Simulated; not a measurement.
Program: an electronic-structure code.

Input:

```yaml
crystal:
  lattice:
    - [7.398, 0.0, 0.0]
    - [-3.699, 6.406856, 0.0]
    - [0.0, 0.0, 11.0]
  atoms:
    - { symbol: C, position: [-0.00830595, -0.00431435, 0.09368871] }
    - { symbol: C, position: [0.21370124, 0.10706839, 0.09388588] }
    - { symbol: C, position: [-0.00781104, 0.32963509, 0.09141915] }
    - { symbol: C, position: [0.21425095, 0.44066929, 0.09372069] }
    - { symbol: C, position: [-0.00831052, 0.66308935, 0.09368468] }
    - { symbol: C, position: [0.21369629, 0.77372127, 0.09388556] }
    - { symbol: C, position: [0.32439975, -0.00425557, 0.09357294] }
    - { symbol: C, position: [0.54667236, 0.10687615, 0.09121183] }
    - { symbol: C, position: [0.32476966, 0.32919066, 0.09388538] }
    - { symbol: C, position: [0.54679368, 0.440555, 0.09360957] }
    - { symbol: C, position: [0.32476606, 0.66266611, 0.09388481] }
    - { symbol: C, position: [0.54679145, 0.773322, 0.09361379] }
    - { symbol: C, position: [0.65801696, -0.00446336, 0.0912691] }
    - { symbol: C, position: [0.88076703, 0.10685556, 0.091366] }
    - { symbol: C, position: [0.65801817, 0.32955767, 0.09126401] }
    - { symbol: C, position: [0.88076648, 0.44098874, 0.09136006] }
    - { symbol: C, position: [0.65806925, 0.6625781, 0.09388074] }
    - { symbol: C, position: [0.88022929, 0.7736585, 0.09387528] }
    - { symbol: K, position: [0.7687608, 0.2179383, 0.31237652] }
magnetization:
  spin_polarized: true
basis:
  ecutwfc: 420.0
kpoints:
  mp_grid: { grid: [2, 2, 1] }
hamiltonian:
  xc: lda
scf:
  occupations: { method: gaussian, width: 0.02 }
  lower_state_search: "off"
  max_iter: 96
neb:
  images: 3
  f_tol: 0.05
  max_iterations: 8
  order_check: false
  final_atoms:
    - { symbol: C, position: [-0.00831052, -0.00357732, 0.09368468] }
    - { symbol: C, position: [0.21369629, 0.1070546, 0.09388556] }
    - { symbol: C, position: [-0.00830595, 0.32901898, 0.09368871] }
    - { symbol: C, position: [0.21370124, 0.44040172, 0.09388588] }
    - { symbol: C, position: [-0.00781104, 0.66296842, 0.09141915] }
    - { symbol: C, position: [0.21425095, 0.77400262, 0.09372069] }
    - { symbol: C, position: [0.32476606, -0.00400056, 0.09388481] }
    - { symbol: C, position: [0.54679145, 0.10665533, 0.09361379] }
    - { symbol: C, position: [0.32439975, 0.32907776, 0.09357294] }
    - { symbol: C, position: [0.54667236, 0.44020948, 0.09121183] }
    - { symbol: C, position: [0.32476966, 0.66252399, 0.09388538] }
    - { symbol: C, position: [0.54679368, 0.77388833, 0.09360957] }
    - { symbol: C, position: [0.65806925, -0.00408857, 0.09388074] }
    - { symbol: C, position: [0.88022929, 0.10699183, 0.09387528] }
    - { symbol: C, position: [0.65801696, 0.32886997, 0.0912691] }
    - { symbol: C, position: [0.88076703, 0.44018889, 0.091366] }
    - { symbol: C, position: [0.65801817, 0.662891, 0.09126401] }
    - { symbol: C, position: [0.88076648, 0.77432207, 0.09136006] }
    - { symbol: K, position: [0.7687608, 0.55127163, 0.31237652] }
  n_images: 5
```

Run as:

```bash
$ dft run input.yaml --threads 2 --pin off --max-ram 5120MiB --backend cpu --events-out ev --progress --plain --runs-dir out
```

Problem. Does this input run?

Solution. The program refused the input.

```
Error: YAML parse error: error: line 63 column 3: unknown field `n_images`, expected one of images, spring, climbing, order_check, relax_end_points, f_tol, exx_force_gate, max_iterations, max_displacement, density_extrapolation, optimiser, initial_path, freeze_fraction, magnetization_jump, magnetization_bend, levels_near_fermi, parallel_images, constraints, final_atoms
  --> <input>:63:3
   |
61 |     - { symbol: C, position: [0.88076648, 0.77432207, 0.09136006] }
62 |     - { symbol: K, position: [0.7687608, 0.55127163, 0.31237652] }
63 |   n_images: 5
   |   ^ unknown field `n_images`, expected one of images, spring, climbing, order_check, relax_end_points, f_tol, exx_force_gate, max_iterations, max_displacement, density_extrapolation, optimiser, initial_path, freeze_fraction, magnetization_jump, magnetization_bend, levels_near_fermi, parallel_images, constraints, final_atoms
64 | checkpoint: { write: ck, compress: false, write_wavefunctions: fals…
```

The LDA path search behind this (19 atoms in its input) lasted 0.02 s of wall time on 2 threads of Intel Xeon 6975P-C (Granite Rapids). The host was shared, so the time is rough. The program was a development build.
